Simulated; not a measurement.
## Molecular dynamics of C2H6Si2

input.yaml

```yaml
crystal:
  periodic: [false, false, false]
  atoms:
    - { symbol: C, position_ang: [-1.961678, 1.269981, -1.488473] }
    - { symbol: Si, position_ang: [-0.3572, 1.339995, -1.01896] }
    - { symbol: C, position_ang: [1.007591, 0.159173, -0.306628] }
    - { symbol: Si, position_ang: [0.39335, -1.056618, 0.989414] }
    - { symbol: H, position_ang: [-2.944032, 1.683391, -1.313274] }
    - { symbol: H, position_ang: [1.906818, 0.774104, 0.044464] }
    - { symbol: H, position_ang: [1.357453, -0.417146, -1.161347] }
    - { symbol: H, position_ang: [-0.353933, -2.127411, 0.21013] }
    - { symbol: H, position_ang: [-0.415702, -0.51134, 2.066667] }
    - { symbol: H, position_ang: [1.653731, -1.842935, 1.604486] }
basis:
  gaussian: { orbitals: def2-SVP }
hamiltonian:
  xc: pbe
md:
  timestep: 1.0
  n_steps: 150
  ensemble: nvt_langevin
  temperature: 500.0
  initial_velocities: maxwell_boltzmann
  seed: 146617
  friction: 0.05
```

Run as:

```bash
$ dft run input.yaml --threads 2 --pin off --max-ram 3072MiB --backend cpu --events-out ev --progress --plain --runs-dir out
```

It goes on from the last frame of an earlier run, with new velocities.

Output, in part (one step line in 6, the closing report, with atoms numbered from 0):

```
md step     0: t =     0.00 fs  T =   450.0 K  F+E_penalty+E_count = -17905.04964126 eV  E_kin = 0.581670 eV  (30 SCF iters)
md step     6: t =     6.00 fs  T =   512.7 K  F+E_penalty+E_count = -17904.91845904 eV  E_kin = 0.662692 eV  (30 SCF iters)
md step    12: t =    12.00 fs  T =   530.6 K  F+E_penalty+E_count = -17904.85569180 eV  E_kin = 0.685892 eV  (29 SCF iters)
md step    18: t =    18.00 fs  T =   561.3 K  F+E_penalty+E_count = -17904.69438423 eV  E_kin = 0.725485 eV  (30 SCF iters)
md step    24: t =    24.00 fs  T =   396.6 K  F+E_penalty+E_count = -17904.86796891 eV  E_kin = 0.512655 eV  (30 SCF iters)
md step    30: t =    30.00 fs  T =   538.7 K  F+E_penalty+E_count = -17905.09728947 eV  E_kin = 0.696286 eV  (29 SCF iters)
md step    36: t =    36.00 fs  T =   455.3 K  F+E_penalty+E_count = -17905.10472037 eV  E_kin = 0.588468 eV  (29 SCF iters)
md step    42: t =    42.00 fs  T =   523.8 K  F+E_penalty+E_count = -17905.06982889 eV  E_kin = 0.677059 eV  (30 SCF iters)
md step    48: t =    48.00 fs  T =   391.7 K  F+E_penalty+E_count = -17904.97653974 eV  E_kin = 0.506326 eV  (31 SCF iters)
md step    54: t =    54.00 fs  T =   535.2 K  F+E_penalty+E_count = -17905.03598915 eV  E_kin = 0.691854 eV  (30 SCF iters)
md step    60: t =    60.00 fs  T =   544.7 K  F+E_penalty+E_count = -17904.80895448 eV  E_kin = 0.704113 eV  (30 SCF iters)
md step    66: t =    66.00 fs  T =   662.1 K  F+E_penalty+E_count = -17904.68158604 eV  E_kin = 0.855823 eV  (30 SCF iters)
md step    72: t =    72.00 fs  T =   559.7 K  F+E_penalty+E_count = -17904.62458216 eV  E_kin = 0.723522 eV  (30 SCF iters)
md step    78: t =    78.00 fs  T =   634.7 K  F+E_penalty+E_count = -17904.81927963 eV  E_kin = 0.820442 eV  (29 SCF iters)
md step    84: t =    84.00 fs  T =   604.2 K  F+E_penalty+E_count = -17904.93703099 eV  E_kin = 0.780984 eV  (29 SCF iters)
md step    90: t =    90.00 fs  T =   679.6 K  F+E_penalty+E_count = -17904.95286652 eV  E_kin = 0.878452 eV  (30 SCF iters)
md step    96: t =    96.00 fs  T =   412.0 K  F+E_penalty+E_count = -17904.77054336 eV  E_kin = 0.532611 eV  (30 SCF iters)
md step   102: t =   102.00 fs  T =   516.3 K  F+E_penalty+E_count = -17904.79210691 eV  E_kin = 0.667358 eV  (31 SCF iters)
md step   108: t =   108.00 fs  T =   417.1 K  F+E_penalty+E_count = -17904.93439298 eV  E_kin = 0.539151 eV  (31 SCF iters)
md step   114: t =   114.00 fs  T =   407.3 K  F+E_penalty+E_count = -17905.00279568 eV  E_kin = 0.526444 eV  (30 SCF iters)
md step   120: t =   120.00 fs  T =   370.6 K  F+E_penalty+E_count = -17904.92278655 eV  E_kin = 0.479002 eV  (31 SCF iters)
md step   126: t =   126.00 fs  T =   409.9 K  F+E_penalty+E_count = -17904.81370122 eV  E_kin = 0.529852 eV  (30 SCF iters)
md step   132: t =   132.00 fs  T =   737.6 K  F+E_penalty+E_count = -17905.11435389 eV  E_kin = 0.953481 eV  (29 SCF iters)
md step   138: t =   138.00 fs  T =   452.9 K  F+E_penalty+E_count = -17905.00382865 eV  E_kin = 0.585443 eV  (29 SCF iters)
md step   144: t =   144.00 fs  T =   346.5 K  F+E_penalty+E_count = -17905.01067869 eV  E_kin = 0.447903 eV  (31 SCF iters)
md step   150: t =   150.00 fs  T =   531.3 K  F+E_penalty+E_count = -17905.11700121 eV  E_kin = 0.686753 eV  (31 SCF iters)
Total energy: -17905.11703883 eV, -658.0009146527 hartree
Atom 0 at    -1.794776     1.560967    -1.493151 Å, force    -0.482628     0.605450    -0.476763 eV/Å
Atom 1 at    -0.261304     1.196767    -1.010502 Å, force     1.262163    -0.807031     0.307885 eV/Å
Atom 2 at     0.842254    -0.350852    -0.481352 Å, force     0.130128     0.589895    -0.336674 eV/Å
Atom 3 at     0.194950    -1.194320     1.091933 Å, force    -0.370757    -0.675291     0.451135 eV/Å
Atom 4 at    -2.364561     2.408897    -1.951689 Å, force     0.165310    -0.588213     0.382762 eV/Å
Atom 5 at     1.957668    -0.113865    -0.408994 Å, force    -1.077937     0.187592     0.124518 eV/Å
Atom 6 at     0.786896    -1.076045    -1.315291 Å, force    -0.157749    -0.056230    -0.210097 eV/Å
Atom 7 at    -0.873995    -2.286684     0.889947 Å, force     0.603567     0.317837    -0.285837 eV/Å
Atom 8 at    -0.476279    -0.299354     2.041734 Å, force    -0.305957     0.738146     0.217160 eV/Å
Atom 9 at     1.327009    -1.696380     1.934668 Å, force     0.233860    -0.312156    -0.174090 eV/Å
Dipole moment:     0.458442    -0.174831    -0.031709 e Å
```

The run went to its last step. A run of 0.15 ps of so small a system gives no equilibrium averages.

The same pairs are bonded in the first frame and the last. Pairs count as bonded within 1.25 times the sum of covalent radii (0.12 Å more for H–H).

Last frame:

```xyz
10
Properties=species:S:1:pos:R:3
C -1.795 1.561 -1.493
Si -0.261 1.197 -1.010
C 0.842 -0.351 -0.481
Si 0.195 -1.194 1.092
H -2.365 2.409 -1.952
H 1.958 -0.114 -0.409
H 0.787 -1.076 -1.315
H -0.874 -2.287 0.890
H -0.476 -0.299 2.042
H 1.327 -1.696 1.935
```

The run took 5.9 min on 2 threads of Arm Neoverse N1 (shared host), peak memory 0.12 GiB.
